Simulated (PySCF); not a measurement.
Delta-SCF ions had no search for a lower state. Excitations are Tamm–Dancoff values on a coarser integration grid. The basis has no diffuse functions, so Rydberg states are missing or too high.

# H$_{3}$FSi$_{3}$, SMILES `F[Si]1=[SiH][SiH2]1` (charge 0, multiplicity 1)

Level of theory: r2SCAN-D4/def2-TZVP (PySCF).

The HOMO is -5.54 eV and the dipole moment comes out as 1.04 D. The HOMO–LUMO gap comes out as 3.24 eV and the LUMO comes out as -2.29 eV. The S1 excitation (TDA) is 3.41 eV and the S1 oscillator strength is 0.011. The T1 excitation (TDA) is 2.43 eV. The S1–T1 gap (TDA) is 0.97 eV and the vertical ionisation energy (Delta-SCF) is 8.04 eV. The total energy is -970.0533 Ha. The cost comes out as around 5 core-minutes (rough).

```xyz
7

F     -1.8444    -1.9179    -1.2726
Si    -0.9698    -0.7776    -0.5781
Si    -0.8083     1.1554     0.2213
Si     1.0733    -0.2213     0.2173
H     -1.3316     2.4979     0.6005
H      2.2448     0.0515    -0.6670
H      1.6359    -0.7880     1.4786
```
